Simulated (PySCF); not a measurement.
Ionisation energy of Fr⁵⁴⁺ by level of theory

Fr⁵⁴⁺ [Ar] 3d10 4s2 4p3 [4p1/2^2 4p3/2^1, M_J = 3/2] → Fr⁵⁵⁺ [Ar] 3d10 4s2 4p2 [4p1/2^2, M_J = 0], as a difference of total energies. Computed with PySCF 2.14 in an even-tempered Gaussian basis (16 s from 8.6 bohr⁻², ratio 2.8; 14 p from 11 bohr⁻², ratio 2.8; 8 d from 20 bohr⁻², ratio 2.8; 4 f from 48 bohr⁻², ratio 3), with the two-component X2C-1e Hamiltonian. Correlated levels: [Ne] frozen; the 78 highest virtual spinors dropped. "Screened" scales the spin-orbit matrix elements by Boettger's factors to mimic the two-electron term; Breit and QED terms are absent.

```
                    method  ionisation energy (eV)
           GHF (spin-free)                  3322.6
          GMP2 (spin-free)                  3323.5
 GHF (screened spin-orbit)                  3249.5
GMP2 (screened spin-orbit)                  3250.4
```

Breit and QED terms and the two-electron picture change are absent.

The spin-free rows relax to the high-spin LS determinant and lack the spin-orbit shift.

The labels give the starting determinants; with spin-orbit coupling the two ends relaxed to ⟨J²⟩ = 3.75, ⟨L²⟩ = 2.68, ⟨S²⟩ = 1.56 and ⟨J²⟩ = 0.00, ⟨L²⟩ = 1.42, ⟨S²⟩ = 1.42.

For comparison: 3257 ± 5 eV (theoretical estimate listed by NIST; NIST Atomic Spectra Database, ionization energies).
